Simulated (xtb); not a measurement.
Intended: CdSe (SMILES [Se]=[Cd]), singlet, geometry from GFN2-xTB (such geometries of metal compounds can be far from the true shape), atoms displaced at random by about 0.06 Å a coordinate, GFN2-xTB (xtb 6.7.1).

xtb was given this input:
```
$ xtb mol.xyz --gfn 2 --chrg 0 --uhf 0 --ohess --alpb methhanol --json

# file mol.xyz
2

Cd     0.00103576    -0.00099220    -0.97130887
Se    -0.09229264    -0.01153566     1.28480861
```

What the program printed (banner, timings and long lists left out):

```
   ID    Z sym.   atoms
    1   48 Cd     1
    2   34 Se     2

           -------------------------------------------------
          |                Calculation Setup                |
           -------------------------------------------------

########################################################################
[ERROR] Program stopped due to fatal error
-2- Could not setup defaults
-1- solv_model_loadInternalParam: solvent: 'methhanol' is not parametrized
########################################################################
```

Problem. What went wrong, and how is it mended?

Solution. The solvent name is misspelt. The program stops before any SCF cycle: `-1- solv_model_loadInternalParam: solvent: 'methhanol' is not parametrized`. Mend: a solvent from the ALPB list, or none as in the mended run.
```diff
-$ xtb mol.xyz --gfn 2 --chrg 0 --uhf 0 --ohess --alpb methhanol --json
+$ xtb mol.xyz --gfn 2 --chrg 0 --uhf 0 --ohess --json
```
The mended run converges to -3.77238 Eh.
